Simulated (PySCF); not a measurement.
**At₂⁺: from constants to spectrum**

UHF-CCSD(T) constants of At₂⁺, ²Πg (doublet), unpaired electrons π ↑ (PySCF, scalar-relativistic core potentials, basis sets At def2-SVP with ECP60; masses 209.9871 and 209.9871 u):

- ωe: 161.2 cm⁻¹
- ωexe: 0.314 cm⁻¹
- Be: 0.019799 cm⁻¹
- αe: 4.35e-05 cm⁻¹
- De to At⁺ + At: 2.06 eV

Problem. What force constant and bond length do these constants imply?

Solution. Reduced mass μred = 104.99 u; k = 5.8918×10⁻⁷·μred·ωe² (u, cm⁻¹, mdyn/Å) = 1.61 mdyn/Å; Re = √(16.8576/(μred·Be)) (u, cm⁻¹, Å) = 2.848 Å.

Problem. Estimate the centrifugal constant D from the Kratzer relation and find the Dunham coefficient a1.

Solution. D = 4Be³/ωe² = 1.19e-09 cm⁻¹; a1 = −1 − αeωe/(6Be²) = -3.98.

Correlated steps freeze 8 core orbitals. Correlated levels converge slowly with the basis: in double zeta they bind strong bonds too weakly, by up to about 1 eV, and carry superposition errors of some tenths. Spin–orbit coupling is left out, which matters for elements this heavy, above all for dissociation energies. The state was picked by a PBE0 search and need not be the measured ground state.
